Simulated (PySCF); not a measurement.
C4H4F3O3 (doublet state).
Z-matrix (Å and degrees, GFN2-xTB geometry), rows numbered from 1:
```
F 
C   1  1.3337
F   2  1.3388  1  109.20
O   2  1.3208  1  118.85  3  -138.60
C   4  1.4201  2  120.21  1    56.41
F   5  1.3690  4  106.80  2   -76.69
C   5  1.5427  4  110.59  2   162.70
O   7  1.4037  5  102.75  4  -109.14
C   8  1.3910  7  105.78  5   -28.92
O   5  1.3611  4  112.32  2    44.40
H   7  1.0883  5  112.23  4     8.50
H   7  1.0977  5  108.77  4   131.76
H   9  1.1039  8  111.79  7   -83.31
H   9  1.0914  8  109.91  7   153.12
```

The hyperfine couplings belong to this conformer and change with its torsions.

The species is `F[C](F)O[C@]1(F)COCO1` [radical].

The calculation used UKS B3LYP, pcH-1 on C F H O, non-relativistic, mean-field spin-orbit, GIAO (PySCF). Isolated species at its GFN2-xTB geometry (one conformer only). The geometry wasn't refined by DFT: couplings that depend on bond lengths, twists or pyramidal angles can differ widely from those at the functional's own minimum. No stability test was run, so a lower SCF solution isn't excluded.

(1) The isotropic 19F couplings, averaged over equivalent nuclei, are +320.4, +9.7 MHz. Assign them to F1/F3; F6.

(2) The isotropic 17O couplings are -157.8, -3.9 MHz. Assign them to O4; O10.

## Answers

(1) 
```
 site  a_iso (MHz)  ρ(0) (bohr⁻³)         position  distance from C2 (Å)  bound to  spin population there  largest |T| (MHz)
F1/F3       +320.4        +0.0762   1 bond from C2                  1.34        C2                  +0.83              433.1
   F6         +9.7        +0.0023  3 bonds from C2                  2.91        C5                  +0.05               21.4
```

(2) 
| site | a_iso (MHz) | ρ(0) (bohr⁻³) | position | distance from C2 (Å) | spin population | largest \|T\| (MHz) |
| --- | --- | --- | --- | --- | --- | --- |
| O4 | -157.8 | +0.2603 | 1 bond from C2 | 1.32 | -0.01 | 9.4 |
| O10 | -3.9 | +0.0065 | 3 bonds from C2 | 2.76 | 0.00 | 2.5 |

ρ(0) is the spin density at the nucleus and T the dipolar tensor; entries for several nuclei are means. Largest spin populations (Mulliken): C2 (+0.83) and F3 (+0.06). C2 is the only atom above +0.15. The angles at C2 add up to 345.6°, so it is pyramidal.

Means are taken over nuclei equivalent by connectivity, which assumes that they swap fast.

Run time: the PySCF run behind this (14 atoms in its input) took 2.9 min (wall time) on one thread of AMD EPYC, with a peak memory of 1 GiB. The host was shared with other jobs.
